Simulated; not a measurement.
The francium ion Fr4+, 83 electrons, occupied as [Hg] 6p3.

Calculated with a radial shooting solver on a logarithmic mesh with Libxc functionals: scalar-relativistic Kohn-Sham, PBEsol, spin-polarised, spherical densities, finite nucleus; open shells are filled with parallel spins first (spin-orbit coupling, left out, can overturn this in heavy ions); Fermi nuclear charge, rms radius 5.6951 fm.

Energy parts (eV):
part                       energy
total                  -659566.92
kinetic                 758622.80
electron-nucleus      -1652963.16
Hartree                 246212.63
exchange-correlation    -11439.19

Orbitals (lengths in bohr, moments of r in powers of bohr; r(max) is where P^2 peaks):
orbital,occ.,eigenvalue (eV),r(max)
1s up,1,-101316.6,0.008958
1s down,1,-101316.5,0.008958
2s up,1,-18570.79,0.05255
2s down,1,-18570.74,0.05255
2p up,3,-15714.66,0.04427
2p down,3,-15714.59,0.04427
3s up,1,-4611.741,0.1484
3s down,1,-4611.678,0.1484
3p up,3,-3806.357,0.1497
3p down,3,-3806.287,0.1497
3d up,5,-3044.657,0.1221
3d down,5,-3044.593,0.1221
4s up,1,-1146.232,0.3317
4s down,1,-1146.131,0.3317
4p up,3,-882.4563,0.3520
4p down,3,-882.3485,0.3520
4d up,5,-596.0488,0.3562
4d down,5,-595.9293,0.3562
4f up,7,-285.0721,0.3140
4f down,7,-284.9428,0.3140
5s up,1,-262.1200,0.7036
5s down,1,-261.8469,0.7037
5p up,3,-184.0046,0.7820
5p down,3,-183.7194,0.7822
5d up,5,-97.9145,0.9062
5d down,5,-97.3549,0.9053
5f up,0,-27.9693,1.472
5f down,0,-25.8290,1.398
6s up,1,-67.0506,1.555
6s down,1,-64.5709,1.537
6p up,3,-48.5584,1.838
6p down,0,-45.6943,1.823
7s up,0,-26.8416,3.280

The highest occupied level is 6p up at -48.558 eV. The electron density at the nucleus is 4.453e+06 e/bohr^3 (large components only). For comparison, the ionisation energy in NIST's Atomic Spectra Database is 50 eV (theoretical). In exact Kohn-Sham theory the highest level is minus the ionisation energy, but local and semilocal functionals leave it too shallow, through self-interaction and a potential that decays too fast; potentials with the right tail come closer. The density falls to 0.001 e/bohr^3 at r = 3.55 bohr. Summed over all electrons, <r^2> = 43.85 bohr^2, which gives a Langevin (diamagnetic) susceptibility term of -34.7 x 10^-6 cm^3/mol.

The run behind this needed 0.33 s of wall time on one thread (processor not recorded).
